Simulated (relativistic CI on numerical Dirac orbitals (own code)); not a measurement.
**Radial parameters of Mt⁸⁹⁺**

Method of calculation: Dirac-Coulomb-Breit CI, separate exchange-only KLI orbitals for each configuration, a model potential for QED, unscaled Slater integrals (own radial code, finite nucleus).

Slater integrals F^k, G^k are unscaled and averaged over j, outside the closed core [Ne]; ζ comes from projecting the Hamiltonian with its Breit term on Σ l·s of the shell.

- 3s²3p⁶3d²: F^2(3d,3d) = 983110, F^4(3d,3d) = 635290, ζ(3d) = 1.4727e+06 cm⁻¹; <r>(3d) = 0.1039, <r^2>(3d) = 0.01248 (bohr units).
- 3s²3p⁵3d³: ζ(3p) = 1.3283e+07, F^2(3d,3d) = 982570, F^4(3d,3d) = 634930, F^2(3p,3d) = 857590, G^1(3p,3d) = 910680, G^3(3p,3d) = 605050, ζ(3d) = 1.4665e+06 cm⁻¹; <r>(3p) = 0.1123, <r^2>(3p) = 0.01484, <r>(3d) = 0.1039, <r^2>(3d) = 0.0125 (bohr units).
- 3s3p⁶3d³: F^2(3d,3d) = 982540, F^4(3d,3d) = 634900, G^2(3s,3d) = 774580, ζ(3d) = 1.4719e+06 cm⁻¹; <r>(3s) = 0.1075, <r^2>(3s) = 0.01339, <r>(3d) = 0.1039, <r^2>(3d) = 0.0125 (bohr units).

Give the Racah parameters of the d shell in 3s²3p⁶3d².

B = F²/49 − 5F⁴/441 = 12861 cm⁻¹ and C = 35F⁴/441 = 50420 cm⁻¹.

Averages of the first 10 configurations, taken without configuration mixing, which lowers the lowest level and can move excited configurations by several eV; other configurations of the list can lie among them:

```
Configuration  Parity  States  Average energy above the lowest level (eV)
    3s²3p⁶3d²    even      45                                       558.3
    3s²3p⁵3d³     odd     720                                      2132.5
     3s3p⁶3d³    even     240                                      4198.2
   3s²3p⁶3d4s    even      20                                      5159.8
   3s²3p⁶3d4p     odd      60                                      5960.9
   3s²3p⁶3d4d    even     100                                      6595.0
  3s²3p⁵3d²4s     odd     540                                      6719.5
   3s²3p⁶3d4f     odd     140                                      6884.6
    3s²3p⁶4s²    even       1                                      9821.3
  3s²3p⁵3d²4p    even    1620                                      7521.2
```

Run time: the run behind this took 0.6 s on one thread of Intel Xeon 6975P-C (Granite Rapids). The host was shared, so the time is rough.
